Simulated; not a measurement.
Species: F I. Configuration: [He] 2s2 2p5 (the NIST ground configuration).

Calculated with a radial shooting solver on a logarithmic mesh with Libxc functionals: non-relativistic Kohn-Sham, BLYP, spin-polarised, spherical densities, point nucleus; open shells are filled with parallel spins first.

Energy parts (eV):
| part | energy |
|---|---|
| total | -2714.556 |
| kinetic | 2708.178 |
| electron-nucleus | -6493.502 |
| Hartree | 1351.455 |
| exchange-correlation | -280.688 |

Orbitals (lengths in bohr, moments of r in powers of bohr):
orbital	occ.	eigenvalue (eV)	<r^4>
1s up	1	-663.7355	0.004639
1s down	1	-663.0207	0.004616
2s up	1	-30.4715	3.020
2s down	1	-28.7538	3.233
2p up	3	-11.8726	6.969
2p down	2	-10.2409	8.586

The highest occupied level is 2p down at -10.241 eV. Virial ratio -V/T = 2.00235. The spin density at the nucleus is 0.0259 e/bohr^3 (1s -0.2801, 2s 0.3060), a Fermi contact field of 1.36 T. For comparison, the ionisation energy in NIST's Atomic Spectra Database is 17.423 eV (measured). In exact Kohn-Sham theory the highest level is minus the ionisation energy, but local and semilocal functionals leave it too shallow, through self-interaction and a potential that decays too fast; potentials with the right tail come closer.

Timing: the run behind this took 0.08 s of wall time on one thread (processor not recorded).
